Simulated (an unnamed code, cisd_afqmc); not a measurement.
Barrier from H3PO (SMILES OP) to the saddle point below; geometries are wB97X-D3(BJ)/def2-SVP stationary points, and the saddle point found need not be the lowest.
```xyz
5

P     -0.0129     0.0171    -0.5198
O      0.2059     0.3377     0.9952
H     -0.0517    -1.6595    -0.1142
H     -1.4397    -0.2156    -0.7066
H      0.0368    -1.0829     0.6572
```
Charge 0, spin multiplicity 1.

Total energies in hartree (unnamed code, AFQMC by cisd_afqmc). UHF or UKS for unpaired electrons; spin-orbit terms are left out. Cores are frozen in correlated methods. No relativity. The Monte Carlo rows (phaseless AFQMC, CISD trial, step 0.005/hartree) carry one-sigma bars that omit the constraint's bias. Outlying blocks are dropped, and bars are widened where a walk drifts. Over all cases where full CI ran beside it in this data, AFQMC minus full CI had a median of +0.1 mEh and passed +0.4 mEh in a tenth of the cases.

```csv
species,HF/cc-pV(T+d)Z,CCSD(T)/cc-pV(T+d)Z,HF/cc-pV(Q+d)Z,CCSD(T)/cc-pV(Q+d)Z,AFQMC/CISD/cc-pV(T+d)Z
1: H3PO (SMILES OP),-417.39776,-417.83929,-417.40848,-417.87995,-417.84021 ± 0.00028
"2: H3OP (complex or saddle point, singlet)",-417.25578,-417.71939,-417.26739,-417.76144,-417.72075 ± 0.00031
```

Problem. Work out the barrier height (electronic, no zero-point energy) in kJ/mol: take Hartree-Fock from cc-pV(Q+d)Z, extrapolate the CCSD(T) correlation energy as X^-3 (X = 3, 4), and add AFQMC/CISD - CCSD(T) in cc-pV(T+d)Z. 1 hartree = 2625.5 kJ/mol.

Solution. 
Species 1: correlation (64·(-0.47147) - 27·(-0.44153))/37 = -0.49332; step -0.00092; E1 = -417.40848 + (-0.49332) + (-0.00092) = -417.90272
Species 2: correlation (64·(-0.49405) - 27·(-0.46361))/37 = -0.51626; step -0.00136; E2 = -417.26739 + (-0.51626) + (-0.00136) = -417.78501
-1·E1 +1·E2 = 0.11771 hartree = 309.0 ± 1.1 kJ/mol. The bar is the root of the summed squares.
